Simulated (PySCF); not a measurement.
Field gradients from PBE0/pcSseg-1 densities (PySCF, non-relativistic) at GFN2-xTB geometries, isolated species, one conformer each; χzz is the principal value of largest magnitude, with Q(17O) = −0.0256 b, Q(14N) = 0.02044 b. Where η is near 1, a small change in the tensor can flip the sign of χzz. GFN2-xTB bond lengths can be off by several hundredths of an ångström, more for odd bonds, and the gradients follow them. The small basis limits the accuracy of the gradients.

Question: Rank these 17O sites by the size of the quadrupole coupling, smallest first.
A. The ether oxygen of `[H]/N=C/C(=C\[SiH2][SiH3])COC`
B. The ether oxygen of `C#C[Si@](N)([SiH3])CCOC`
C. The siloxane oxygen of `[SiH3]O[SiH2][C@H]1C[C@@H](Cl)C1`
D. The amide oxygen of `C[SiH2]NC(=O)C/C=C\[SiH3]`
E. O4 (silanol oxygen) in `[CH2:1]=[CH:2][Si@:3]([OH:4])([CH:5]=[O:6])[SiH2:7][C:8]([NH2:9])=[O:10]`

Answer: C (6.888 MHz), E (9.027 MHz), D (9.511 MHz), B (11.89 MHz), A (12.49 MHz).

Question: These 14N couplings (χzz in MHz, η) are listed in rising order: (-4.828, 0.39); (-4.480, 0.29); (-3.913, 0.22); (-3.250, 0.51). Assign them to: the imine nitrogen of `[H]/N=C/C(=C\[SiH2][SiH3])COC`; the amide nitrogen of `C[SiH2]NC(=O)C/C=C\[SiH3]`; the nitrogen bound to a carbonyl carbon of `C=C[Si@](O)(C=O)[SiH2]C(N)=O`; the silicon-bound nitrogen of `C#C[Si@](N)([SiH3])CCOC`.

Answer: -4.828 MHz, η 0.39: the imine nitrogen of `[H]/N=C/C(=C\[SiH2][SiH3])COC`; -4.480 MHz, η 0.29: the silicon-bound nitrogen of `C#C[Si@](N)([SiH3])CCOC`; -3.913 MHz, η 0.22: the nitrogen bound to a carbonyl carbon of `C=C[Si@](O)(C=O)[SiH2]C(N)=O`; -3.250 MHz, η 0.51: the amide nitrogen of `C[SiH2]NC(=O)C/C=C\[SiH3]`.

All sites together:

| nucleus | site | Vzz (au) | η | χzz (MHz) |
| --- | --- | --- | --- | --- |
| 17O | O4 (silanol oxygen) in [CH2:1]=[CH:2][Si@:3]([OH:4])([CH:5]=[O:6])[SiH2:7][C:8]([NH2:9])=[O:10] | 1.501 | 0.53 | -9.027 |
| 17O | the ether oxygen of C#C[Si@](N)([SiH3])CCOC | -1.977 | 0.94 | 11.89 |
| 17O | the siloxane oxygen of [SiH3]O[SiH2][C@H]1C[C@@H](Cl)C1 | 1.145 | 0.11 | -6.888 |
| 17O | the ether oxygen of [H]/N=C/C(=C\[SiH2][SiH3])COC | -2.077 | 0.94 | 12.49 |
| 17O | the amide oxygen of C[SiH2]NC(=O)C/C=C\[SiH3] | -1.581 | 0.03 | 9.511 |
| 14N | the imine nitrogen of [H]/N=C/C(=C\[SiH2][SiH3])COC | -1.005 | 0.39 | -4.828 |
| 14N | the amide nitrogen of C[SiH2]NC(=O)C/C=C\[SiH3] | -0.677 | 0.51 | -3.250 |
| 14N | the nitrogen bound to a carbonyl carbon of C=C[Si@](O)(C=O)[SiH2]C(N)=O | -0.815 | 0.22 | -3.913 |
| 14N | the silicon-bound nitrogen of C#C[Si@](N)([SiH3])CCOC | -0.933 | 0.29 | -4.480 |

Time and hardware: 5 timed runs behind this (PBE0/pcSseg-1 NMR shielding; inputs of 19 to 22 atoms) needed 59 s to 2.4 min of wall time each (median 1.7 min), on one thread of Arm Neoverse N1 or Arm Neoverse V1. The hosts were shared with other jobs, which can slow a run.
